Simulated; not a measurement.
Values are calculated unless marked as measured or tabulated.
All-electron atom: Tc V in [Kr] 4d3 (the NIST ground configuration). Level of theory: Dirac Kohn-Sham, PBEsol, spin-unpolarised, spherical densities, point nucleus; open shells fill j = l - 1/2 first (a radial shooting solver on a logarithmic mesh with Libxc functionals).

Unscreened Slater integrals over Kohn-Sham orbitals (cm^-1). Large and small components are both included. Empty in this configuration: 4d5/2.

F0(4d3/2,4d3/2): 138240
F2(4d3/2,4d3/2): 70553
F0(4d3/2,4p3/2): 152130
F2(4d3/2,4p3/2): 76487
G1(4d3/2,4p3/2): 96327
G3(4d3/2,4p3/2): 59258
F0(4d3/2,4p1/2): 153450
G1(4d3/2,4p1/2): 95704
F0(4d3/2,4s1/2): 157470
G2(4d3/2,4s1/2): 70602
F0(4d3/2,4d5/2): 137750
F2(4d3/2,4d5/2): 70313
G2(4d3/2,4d5/2): 70286
G4(4d3/2,4d5/2): 46437
F0(4p3/2,4p3/2): 171570
F2(4p3/2,4p3/2): 90528
F0(4p3/2,4p1/2): 173550
G2(4p3/2,4p1/2): 91369
F0(4p3/2,4s1/2): 179540
G1(4p3/2,4s1/2): 121730
F0(4p3/2,4d5/2): 151460
F2(4p3/2,4d5/2): 75984
G1(4p3/2,4d5/2): 95512
G3(4p3/2,4d5/2): 58745
F0(4p1/2,4p1/2): 175620
F0(4p1/2,4s1/2): 181880
G1(4p1/2,4s1/2): 124230
F0(4p1/2,4d5/2): 152760
G3(4p1/2,4d5/2): 58229
F0(4s1/2,4s1/2): 188940
F0(4s1/2,4d5/2): 156710
G2(4s1/2,4d5/2): 69758
F0(4d5/2,4d5/2): 137260
F2(4d5/2,4d5/2): 70082
F4(4d5/2,4d5/2): 46303

Cost: the calculation behind this took 0.16 s of wall time on one thread (processor not recorded).
